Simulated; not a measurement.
All-electron atom: the polonium ion Po4+ in [Hg]. Method: scalar-relativistic Kohn-Sham, exchange-only PBE, spin-polarised, spherical densities, point nucleus; computed with a radial shooting solver on a logarithmic mesh with Libxc functionals.

Normalised radial functions P(r) = r R(r), r in bohr:

```
   r/bohr * 5s, o 5p (the largest magnitude, 1.35, reaches the edge; | marks zero, & curves that meet)
 0.001087                             o *
 0.001461                             o  *
 0.001965                             o  *
 0.002663                             o   *
  0.00358                             |o  *
 0.004814                             |o   *
 0.006472                             |o   *
 0.008771                             | o  *
  0.01179                             |  &
  0.01585                             |*  o
  0.02149                           * |     o
  0.02889                        *    |      o
  0.03884                      *      |      o
  0.05264                       *     |   o
  0.07077                            &|
  0.09515                      o      |      *
   0.1279                    o        |          *
   0.1734                         o   |   *
   0.2331                   *         |      o
   0.3134              *              |             o
   0.4247                            *|    o
    0.571                 o           |                  *
   0.7677     o                       |                          *
     1.04       o                     |                  *
    1.399                  o          |       *
    1.881                         o   | *
    2.529                            o*
    3.427                             &
    4.607                             &
    6.195                             &
```

5s: eigenvalue -211.12 eV, 4 radial nodes at r = 0.0180, 0.0728, 0.189, 0.434 bohr, <r> = 0.809 bohr, 90 % of the charge inside 1.15 bohr. 5p: eigenvalue -145.30 eV, 3 radial nodes at r = 0.0672, 0.193, 0.467 bohr, <r> = 0.920 bohr, 90 % of the charge inside 1.32 bohr.

Run time: the calculation behind this took 0.35 s (wall time) on one thread (processor not recorded).
